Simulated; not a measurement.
Consider the formal exchange of groups at the Si–N bond: `C[SiH](F)N[SiH](Cl)Cl` + `BC` → `CB[SiH](C)F` + `N[SiH](Cl)Cl`.

Calculated with an electronic-structure code (gas phase, PBE0-D4/def2-TZVP geometries, no zero-point term in ΔE). CCSD(T)/CBS is the MP2 limit (def2-TZVPP, def2-QZVPP) plus CCSD(T) − MP2 in def2-TZVPP, frozen cores. This one scheme is used for every species. Functionals use def2-TZVPP. Each species was taken in one conformer, which may not be the lowest.

`C[SiH](F)N[SiH](Cl)Cl`:

```xyz
13

C     1.612   -0.745    0.385
Si    0.060   -1.254   -0.481
F    -0.614   -2.445    0.351
N    -1.027    0.079   -0.589
Si   -1.049    1.526    0.306
Cl   -2.925    2.323    0.196
Cl    0.265    2.919   -0.425
H     2.292   -1.595    0.466
H     2.121    0.052   -0.163
H     1.405   -0.388    1.397
H     0.273   -1.791   -1.844
H    -1.735    0.016   -1.310
H    -0.679    1.301    1.712
```

`BC`:

Z-matrix (Å, degrees):
```
C
B 1 1.548
H 1 1.091 2 115.2
H 1 1.105 2 103.3 3 -114.8
H 1 1.091 2 115.2 3 130.4
H 2 1.199 1 120.9 3 -157.0
H 2 1.199 1 120.9 3 26.7
```

`CB[SiH](C)F`:

Z-matrix (Å, degrees):
```
C
B 1 1.554
H 1 1.104 2 104.0
H 1 1.094 2 113.5 3 -113.2
H 1 1.092 2 116.9 3 117.4
Si 2 2.014 1 121.1 3 -103.3
H 2 1.201 1 117.9 3 75.0
F 6 1.613 2 112.2 1 169.8
C 6 1.868 2 111.3 1 -69.1
H 6 1.494 2 110.1 1 51.9
H 9 1.094 6 110.3 2 60.0
H 9 1.092 6 111.4 2 -60.1
H 9 1.092 6 110.6 2 179.5
```

`N[SiH](Cl)Cl`:

Z-matrix (Å, degrees):
```
Si
Cl 1 2.041
Cl 1 2.056 2 107.0
N 1 1.692 2 107.5 3 124.1
H 1 1.472 2 110.9 3 -115.5
H 4 1.007 1 120.6 2 -43.0
H 4 1.008 1 120.1 2 169.5
```

| level | ΔE (kcal/mol) |
| --- | --- |
| r2SCAN-D4 | 24.1 |
| PBE | 19.7 |
| HF/def2-QZVPP | 27.1 |
| MP2/CBS(def2) | 27.2 |

Question: What does CCSD(T)/CBS give? (Best estimate.)

Answer: the program gave: +25.4 kcal/mol. The listed levels differ from it by -1.3, -5.7, 1.7, 1.8 kcal/mol.

Largest T1 diagnostic among the species: 0.011.

The D4 term adds +2.1 kcal/mol with B3LYP and +1.2 kcal/mol with PBE0; it sums over pairs of atoms, weighted by their polarisabilities, and B3LYP, whose exchange is more repulsive, gets the larger term. From PBE to PBE0 (25 % exact exchange), in def2-TZVPP and without D4, ΔE moves by +1.8 kcal/mol.

B3LYP here is the variant with VWN-RPA as its local correlation; programs differ in this.

CCSD(T)/CBS has its own doubt, a few kJ/mol and more with outer-core shells, so smaller differences from it don't rank the levels.

Wall times of runs on species here (7 to 13 atoms): PBE0-D4/def2-TZVPP single point (4 runs), 1.3 to 8 s each on 2 to 4 threads, plus one NVIDIA H100 GPU for one of the runs; CCSD(T)/def2-QZVPP single point, 6.5 s on one NVIDIA H100 GPU, with 2 threads; MP2/def2-QZVPP single point (3 runs), 14 to 27 s each on 2 to 4 threads, plus one NVIDIA H100 GPU for one of the runs; PBE0-D4/def2-TZVP vibrational analysis (2 runs), 38 to 90 s each on 2 threads. They ran on AMD EPYC 7R13 or Arm Neoverse V1 (where recorded). Some hosts and some GPUs were shared, so the times are rough. The program was a development build.
